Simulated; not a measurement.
The same path of F2GeH2 + H4OSi (11 atoms, charge 0, multiplicity 1) was run twice with different band settings. Lost on the way: Ge1–H2, O6–H11. Made: Ge1–O6, H2–H11.

Level of theory: RKS PBE-D4/def2-SVP.

Relaxed end points:

```xyz
11
Properties=species:S:1:pos:R:3
Ge 0.419 0.040 -0.010
H 0.602 -0.647 1.353
H 1.683 0.462 -0.792
F -0.506 1.540 0.166
F -0.488 -0.973 -1.119
O -2.180 -0.281 1.175
Si -3.342 -1.110 0.264
H -2.939 -2.553 0.279
H -4.702 -0.984 0.902
H -3.436 -0.598 -1.147
H -2.088 0.671 0.967
```

```xyz
11
Properties=species:S:1:pos:R:3
Ge -0.293 0.012 -0.719
H -0.420 0.306 3.273
H 1.072 0.009 -0.023
F -0.700 1.601 -1.305
F -0.311 -1.003 -2.137
O -1.579 -0.541 0.348
Si -3.153 -1.100 0.045
H -3.120 -2.551 -0.340
H -3.915 -0.926 1.324
H -3.793 -0.301 -1.056
H -0.764 0.061 2.629
```

Common settings: spring 5.0 eV/Å²; optimiser quadratic models (default); start path through a guess of the saddle point; force threshold 0.05 eV/Å; iteration limit 60; end points relaxed.

| run | movable images | climbing image |
| --- | --- | --- |
| 1 | 7 | yes |
| 2 | 4 | no |

What does each run give, and how far can it be trusted?

Run 1: converged after 48 iterations, highest image 1.427 eV above the first end. The profile has 2 maxima (images 2, 4) with wells between them (image 3): this band takes more than one step, which may be the mechanism or a detour left from its start path. Neighbouring images differ by up to 1.3 eV, so the band resolves the path poorly. A vibrational analysis at the climbing image gives one clearly imaginary mode, 1217i cm⁻¹: a first-order saddle point.
Run 2: converged after 21 iterations, highest image 0.675 eV above the first end. No image climbed, so the highest image needn't sit at the top of the path. A band with more images between the same ends climbed to 1.43 eV, so this one has probably stepped over the top.
The orbitals stay closed-shell, which can raise the energy where a bond breaks towards radicals; this wasn't checked here.

Wall times: PBE-D4/def2-SVP relaxation (2 runs, 11 atoms), 26 to 35 s each; PBE-D4/def2-SVP vibrational analysis, 50 s; PBE-D4/def2-SVP path search (2 runs, 11 atoms), 1.7 to 6.5 min each. They ran on 4 threads of Arm Neoverse V2. Launch command: `dft run input.yaml --threads 4 --pin off --max-ram 5120MiB --backend cpu --events-out ev --progress --plain --runs-dir out`. This isn't a like-for-like benchmark. The hosts were shared, and the program was a development build.
